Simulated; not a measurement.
Gas-phase electronic energies from the program, PBE0-D4/def2-TZVP geometries. CCSD(T)/CBS adds triple-zeta CCSD(T) − MP2 to the extrapolated MP2 energy (def2 sets, frozen cores). This one scheme is used for every species. Functionals use def2-TZVPP. B3LYP here is the variant with VWN-RPA as its local correlation; programs differ in this. Elements past krypton have def2 core potentials. For I outer-core shells are correlated without core-valence functions, which leaves a few kJ/mol of doubt a bond. One conformer a species, not always the lowest.

`CBBO` + HI → `CBI` + `BO`  (cleavage of the B–B bond)

| level | ΔE (kcal/mol) | difference from CCSD(T)/CBS |
| --- | --- | --- |
| PBE-D4 | -24.7 | 2.4 |
| PBE-QIDH | -27.2 | -0.1 |
| BLYP | -24.2 | 2.9 |
| PBE0 | -25.0 | 2.1 |
| B3LYP | -24.7 | 2.4 |
| r2SCAN0 | -26.2 | 0.9 |
| HF/def2-TZVPP | -26.3 | 0.8 |
| CCSD/def2-TZVPP | -25.9 | 1.2 |
| HF/def2-QZVPP | -26.3 | 0.8 |
| MP2/def2-QZVPP | -30.0 | -2.9 |
| CCSD(T)/CBS | -27.1 | 0 |

Largest T1 diagnostic among the species: 0.014.

From BLYP to BHLYP (50 % exact exchange), in def2-TZVPP and without D4, ΔE moves by −1.1 kcal/mol. Leaving LDA and LC-ωPBE aside and taking each functional with its dispersion term where it has one, the values, not all of them listed here, spread over 3.7 kcal/mol, from PBE-QIDH to B97M-V.

CCSD(T)/CBS has its own doubt, a few kJ/mol and more with outer-core shells, so smaller differences from it don't rank the levels.

Wall-clock times of runs on species here (2 to 10 atoms): PBE-D4/def2-TZVPP single point (4 runs), 0.4 to 2.2 s each; B97M-V/def2-TZVPP single point (4 runs), 0.9 to 8 s each; MP2/def2-QZVPP single point (2 runs), 9 to 20 s each; PBE0-D4/def2-TZVP vibrational analysis (4 runs), 3.6 to 98 s each. They ran on 2 threads of Arm Neoverse V2 (where recorded). Some hosts were shared, and the program was a development build.
